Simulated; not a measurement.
Ionisation ladder of zinc, from Zn I to Zn XXII. Each ion is in the ground configuration listed by NIST, and IE = E(next ion) - E(this ion). All-electron calculation, non-relativistic Kohn-Sham, PBE, spin-polarised, spherical densities, point nucleus; open shells are filled with parallel spins first. Program: a radial shooting solver on a logarithmic mesh with Libxc functionals.

species,configuration,E (hartree),"IE, Delta-SCF (eV)",-e(HOMO) (eV),HOMO,<r> HOMO (bohr),"IE, NIST (eV)",kind,error (eV)
Zn I,[Ar] 3d10 4s2,-1779.18280,9.377,5.825,4s,2.70,9.394,exp.,-0.017
Zn II,[Ar] 3d10 4s1,-1778.83820,18.373,14.226,4s up,2.43,17.964,exp.,+0.408
Zn III,[Ar] 3d10,-1778.16302,40.528,31.081,3d,0.876,39.723,exp.,+0.805
Zn IV,[Ar] 3d9,-1776.67363,61.225,50.447,3d down,0.820,59.57,exp.,+1.652
Zn V,[Ar] 3d8,-1774.42367,84.305,72.397,3d down,0.776,83,semi-emp.,+1.705
Zn VI,[Ar] 3d7,-1771.32553,109.45,96.555,3d down,0.739,108,semi-emp.,+1.5
Zn VII,[Ar] 3d6,-1767.30330,136.42,122.65,3d down,0.708,134,semi-emp.,+2.5
Zn VIII,[Ar] 3d5,-1762.28988,174.23,158.90,3d up,0.667,174,semi-emp.,+0.3
Zn IX,[Ar] 3d4,-1755.88699,206.01,189.84,3d up,0.644,203,semi-emp.,+3.0
Zn X,[Ar] 3d3,-1748.31628,239.39,222.44,3d up,0.622,238,theory,+1.4
Zn XI,[Ar] 3d2,-1739.51884,274.27,256.59,3d up,0.603,274.4,semi-emp.,-0.1
Zn XII,[Ar] 3d1,-1729.43946,310.55,292.19,3d up,0.586,311,semi-emp.,-0.3
Zn XIII,[Ar],-1718.02706,417.69,400.10,3p,0.608,418,semi-emp.,+0.1
Zn XIV,[Ne] 3s2 3p5,-1702.67724,453.05,435.34,3p down,0.599,453.4,semi-emp.,-0.4
Zn XV,[Ne] 3s2 3p4,-1686.02807,488.37,470.76,3p down,0.590,491,semi-emp.,-2.2
Zn XVI,[Ne] 3s2 3p3,-1668.08081,536.19,517.21,3p up,0.579,540,semi-emp.,-3.8
Zn XVII,[Ne] 3s2 3p2,-1648.37626,574.26,555.21,3p up,0.571,578,semi-emp.,-3.5
Zn XVIII,[Ne] 3s2 3p1,-1627.27246,612.18,593.30,3p up,0.563,613,semi-emp.,-1.1
Zn XIX,[Ne] 3s2,-1604.77520,689.86,672.30,3s,0.570,698,semi-emp.,-7.6
Zn XX,[Ne] 3s1,-1579.42322,732.07,714.24,3s up,0.563,737.37,semi-emp.,-5.3
Zn XXI,[Ne],-1552.52004,1845.6,1790.0,2p,0.195,1847,semi-emp.,-1.2
Zn XXII,[He] 2s2 2p5,-1484.69625,1957.2,1901.3,2p down,0.192,1961,semi-emp.,-3.8

Reference values: NIST Atomic Spectra Database (exp. = measured, semi-emp. = semi-empirical, theory = theoretical value adopted there). Errors are taken from the NIST values before rounding. The ionisation energy per charge of the ion left behind rises most, in proportion, at Zn XXI ([Ne]), from 36.604 to 87.885 eV. Against the entries that are not theoretical the mean signed error is +0.5 % and the largest +2.8 %. Relativity is left out here; it binds the outer s electron of Zn19+ more strongly by about 4.8 eV or 0.66 % (one-electron estimate). Open shells are spherical and high-spin; term and fine-structure splittings are not resolved.

Time and hardware: 23 timed runs behind this took 0.05 to 0.14 s of wall time each (median 0.09 s), on one thread (processor not recorded).
